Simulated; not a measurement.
fac-Cr(CNMe)3(CO)3 (C₉H₉CrN₃O₃). The state is a singlet with charge 0. Geometry r2SCAN-D4/def2-SVP.

Cartesian coordinates in Å:
```
C -1.470 0.195 0.563
C -3.667 -1.075 1.060
C 1.670 2.240 -0.090
C 0.313 0.410 -1.506
C 0.591 -0.554 -3.889
C -0.059 2.038 1.912
C 1.205 -0.156 1.025
C 2.720 -1.913 2.166
C -0.924 2.583 -0.536
Cr 0.125 1.245 0.233
N -2.453 -0.429 0.773
N 0.431 -0.079 -2.577
N 1.874 -0.997 1.520
O 2.630 2.858 -0.291
O -0.174 2.531 2.954
O -1.576 3.413 -1.013
H -4.494 -0.616 0.493
H -3.901 -1.000 2.135
H -3.614 -2.142 0.791
H 1.616 -0.365 -4.248
H -0.112 -0.049 -4.572
H 0.402 -1.639 -3.938
H 2.638 -1.812 3.261
H 3.771 -1.739 1.881
H 2.456 -2.949 1.894
```

Single mean-field runs in def2-TZVP are fitted with def2-universal-jkfit. The restricted singlet is unstable towards broken spin symmetry in Hartree–Fock (as tested in another run); at HF/STO-3G, PBE-D4/def2-SVP, PBE-D4/def2-TZVP, B97M-V/def2-TZVP and others this wasn't settled. Another isomer (singlet) lies 1.13 eV lower at PBE0-D4/def2-TZVP; other spin states weren't run for this one.

Task: Estimate the orbital energies around the gap (eV) with HF/STO-3G, PBE-D4/def2-SVP, PBE-D4/def2-TZVP, B97M-V/def2-TZVP, PBE0-D4/def2-SVP.

Result: 
| orbital | HF/STO-3G | PBE-D4/def2-SVP | PBE-D4/def2-TZVP | B97M-V/def2-TZVP | PBE0-D4/def2-SVP |
| --- | --- | --- | --- | --- | --- |
| HOMO−9 | -11.85 | -8.58 | -8.80 | -9.31 | -10.25 |
| HOMO−8 | -11.30 | -8.12 | -8.29 | -8.64 | -9.65 |
| HOMO−7 | -11.30 | -8.11 | -8.29 | -8.64 | -9.65 |
| HOMO−6 | -10.98 | -7.82 | -7.97 | -8.38 | -9.31 |
| HOMO−5 | -10.91 | -7.68 | -7.92 | -8.29 | -9.25 |
| HOMO−4 | -10.70 | -7.48 | -7.69 | -8.10 | -9.01 |
| HOMO−3 | -10.70 | -7.48 | -7.69 | -8.10 | -9.01 |
| HOMO−2 | -1.44 | -4.24 | -4.46 | -4.51 | -5.23 |
| HOMO−1 | -1.30 | -4.24 | -4.46 | -4.51 | -5.23 |
| HOMO | -1.29 | -4.23 | -4.45 | -4.50 | -5.22 |
| LUMO | 7.75 | -0.50 | -0.76 | -0.53 | 0.42 |
| LUMO+1 | 7.76 | -0.49 | -0.76 | -0.53 | 0.42 |
| LUMO+2 | 7.90 | -0.41 | -0.66 | -0.43 | 0.52 |
| LUMO+3 | 8.70 | -0.12 | -0.37 | -0.06 | 0.76 |
| LUMO+4 | 8.73 | -0.09 | -0.34 | -0.05 | 0.89 |
| LUMO+5 | 8.74 | -0.08 | -0.33 | -0.01 | 0.92 |

Run times: 5 timed runs behind this (inputs of 25 atoms) needed 2.5 to 8.5 s of wall time each (median 5 s), on one NVIDIA H100 GPU, with 2 threads of AMD EPYC 7R13. For example: PBE-D4/def2-SVP single point, 4.6 s; PBE0-D4/def2-SVP single point, 5 s; PBE-D4/def2-TZVP single point, 7.5 s; B97M-V/def2-TZVP single point, 8.5 s. Launch command: `dft run in.yaml --threads 2 --pin off --events-out ev --progress --plain --max-ram 22528MiB --backend cuda --devices 0, --max-vram 18GiB`. This isn't a like-for-like benchmark. The hosts and some GPUs were shared, and the program was a development build.
